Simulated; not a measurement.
Consider the redistribution: `C[S][Al]([F])[F]` + `[CH3][Cd][OH]` → `C[S][Al]([CH3])[F]` + `[OH][Cd][F]`.

Program: an electronic-structure code. Geometries: PBE0-D4/def2-TZVP. ΔE: electronic, gas phase. CCSD(T)/CBS adds triple-zeta CCSD(T) − MP2 to the extrapolated MP2 energy (def2 sets, frozen cores). DFT in def2-TZVPP. HSE06 is defined as in plane-wave codes. def2 core potentials past Kr. For Cd outer-core shells are correlated without core-valence functions, which leaves a few kJ/mol of doubt a bond. Each species was taken in one conformer, which may not be the lowest.

```tsv
level	ΔE (kJ/mol)	difference from CCSD(T)/CBS
PBE-D4	123.8	-11.2
r2SCAN-D4	129.6	-5.4
r2SCANh-D4	131.4	-3.6
r2SCAN0-D4	133.5	-1.5
HSE06-D4	127.9	-7.1
ωB97X-V	124.1	-10.9
ωB97M-V	128.9	-6.1
B2PLYP	137.6	2.6
revPBE	121.9	-13.1
r2SCAN	130.1	-4.9
r2SCAN0	134.1	-0.9
HSE06	128.8	-6.2
HF/def2-SVP	117.7	-17.3
MP2/def2-SVP	145.1	10.1
CCSD/def2-TZVPP	140.2	5.2
HF/def2-QZVPP	123.2	-11.8
CCSD(T)/CBS	135.0	0
```

Largest T1 diagnostic among the species: 0.017.

From r2SCAN to r2SCAN0 (25 % exact exchange), in def2-TZVPP and without D4, ΔE moves by +4.0 kJ/mol. Leaving LDA and LC-ωPBE aside and taking each functional with its dispersion term where it has one, the values, not all of them listed here, spread over 16.4 kJ/mol, from revPBE-D4 to B2PLYP. LDA lies +11.4 kJ/mol from PBE without D4. In def2-TZVPP, CCSD(T) changes the Hartree–Fock value by +15.7 kJ/mol (the triples alone add +1.1 kJ/mol) and MP2 changes it by +29.2 kJ/mol.

CCSD(T)/CBS has its own doubt, a few kJ/mol and more with outer-core shells, so smaller differences from it don't rank the levels.

Wall times of runs on species here (4 to 11 atoms): revPBE-D4/def2-TZVPP single point (4 runs), 0.9 to 4.7 s each; CCSD(T)/def2-SVP single point (4 runs), 1.9 to 8.5 s each; B97M-V/def2-TZVPP single point (4 runs), 3.2 to 22 s each; CCSD(T)/def2-TZVPP single point (4 runs), 13 s to 4.2 min each. They ran on 2 to 4 threads of AMD EPYC 9R45 or Arm Neoverse V2 (where recorded). Some hosts were shared, and the program was a development build.
